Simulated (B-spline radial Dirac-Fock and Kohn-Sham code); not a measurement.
# Conversion-electron coefficients: Th, 20 keV

Z = 90 (thorium), transition energy 20 keV. Model: a Dirac-Hartree-Slater potential of the neutral atom with a Latter tail (no hole, which puts coefficients of high multipoles low close above an edge), finite nucleus with surface currents. Program: a radial B-spline solver. The K shell is not open to conversion at this energy. Subshells that would emit electrons below 1 keV are left out.

Input of the calculation (task.json; shells as n, l, electrons):

```json
{"items": [{
  "Z": 90,
  "q": 0,
  "cfg": [[1, 0, 2], [2, 0, 2], [2, 1, 6], [3, 0, 2], [3, 1, 6], [3, 2, 10], [4, 0, 2], [4, 1, 6], [4, 2, 10], [4, 3, 14], [5, 0, 2], [5, 1, 6], [5, 2, 10], [6, 0, 2], [6, 1, 6], [6, 2, 2], [7, 0, 2]],
  "A": 232,
  "rrms": 5.7848,
  "do": "conversion",
  "gamma": [20],
  "edges": {"L3": 16300.0, "M1": 5182.0, "M2": 4830.0, "M3": 4046.0, "M4": 3491.0, "M5": 3332.0, "N1": 1330.0, "N2": 1168.0, "N3": 966.4, "N4": 712.1, "N5": 675.2, "N6": 342.4, "N7": 333.1, "O1": 290.0, "O2": 229.0, "O3": 182.0, "O4": 92.5, "O5": 85.4}
}]}
```

Launch: `python xray2_run.py task.json out`

```csv
subshell,electron energy (keV),E2,E3,E4,M2,M3
L3,3.70,10600,1.13e+06,2.31e+07,25500,1.57e+07
M1,14.82,69.7,4490,132000,11900,679000
M2,15.17,2630,438000,2.49e+07,620,24200
M3,15.95,2880,423000,2.19e+07,7430,5.27e+06
M4,16.51,45.5,70700,5.35e+07,137,56300
M5,16.67,32.4,120000,6.45e+07,6.71,139000
total,,18200,2.58e+06,2.55e+08,52900,2.41e+07
```

Q: For a pure M3 transition, what fraction of decays emits a photon?

A: 1/(1 + α) = 4.15e-08 with the total α = 2.41e+07; the total includes the outer subshells that are not listed.
